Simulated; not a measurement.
Rb, configuration [Kr] 5s1 (the NIST ground configuration).

Method: Dirac Kohn-Sham, LDA (Slater exchange, Perdew-Wang correlation), spin-unpolarised, spherical densities, finite nucleus; Fermi nuclear charge, rms radius 4.2036 fm; computed with a radial shooting solver on a logarithmic mesh with Libxc functionals.

Energy parts (hartree):
part                       energy
total                 -2977.87442
kinetic                3061.62852
electron-nucleus      -7193.83969
Hartree                1251.53023
exchange-correlation    -97.19349

Orbitals (lengths in bohr, moments of r in powers of bohr; r(90%) holds 90 % of the orbital's charge):
1s1/2: occ. 2; eigenvalue (hartree) -551.3862; r(90%) 0.0722
2s1/2: occ. 2; eigenvalue (hartree) -73.65923; r(90%) 0.275
2p1/2: occ. 2; eigenvalue (hartree) -66.86691; r(90%) 0.249
2p3/2: occ. 4; eigenvalue (hartree) -64.63736; r(90%) 0.255
3s1/2: occ. 2; eigenvalue (hartree) -10.90903; r(90%) 0.760
3p1/2: occ. 2; eigenvalue (hartree) -8.47477; r(90%) 0.781
3p3/2: occ. 4; eigenvalue (hartree) -8.13902; r(90%) 0.796
3d3/2: occ. 4; eigenvalue (hartree) -3.86167; r(90%) 0.854
3d5/2: occ. 6; eigenvalue (hartree) -3.80464; r(90%) 0.860
4s1/2: occ. 2; eigenvalue (hartree) -1.17442; r(90%) 2.15
4p1/2: occ. 2; eigenvalue (hartree) -0.61144; r(90%) 2.59
4p3/2: occ. 4; eigenvalue (hartree) -0.57845; r(90%) 2.65
5s1/2: occ. 1; eigenvalue (hartree) -0.08683; r(90%) 7.72
5p1/2: occ. 0; eigenvalue (hartree) -0.02970; r(90%) 11.0
5p3/2: occ. 0; eigenvalue (hartree) -0.02844; r(90%) 11.2
6s1/2: occ. 0; eigenvalue (hartree) -0.00261; r(90%) 27.2
4d3/2: occ. 0; eigenvalue (hartree) -0.00108; r(90%) 15.6
4d5/2: occ. 0; eigenvalue (hartree) -0.00088; r(90%) 15.8

The highest occupied level is 5s1/2 at -2.363 eV. The electron density at the nucleus is 5.468e+04 e/bohr^3. For comparison, the ionisation energy in NIST's Atomic Spectra Database is 4.177 eV (measured). In exact Kohn-Sham theory the highest level is minus the ionisation energy, but local and semilocal functionals leave it too shallow, through self-interaction and a potential that decays too fast; potentials with the right tail come closer.

Beside tabulated values, note that spin-unpolarised runs miss the spin-polarisation part of the exchange energy of open shells.

Run time: the run behind this needed 0.18 s of wall time on one thread (processor not recorded).
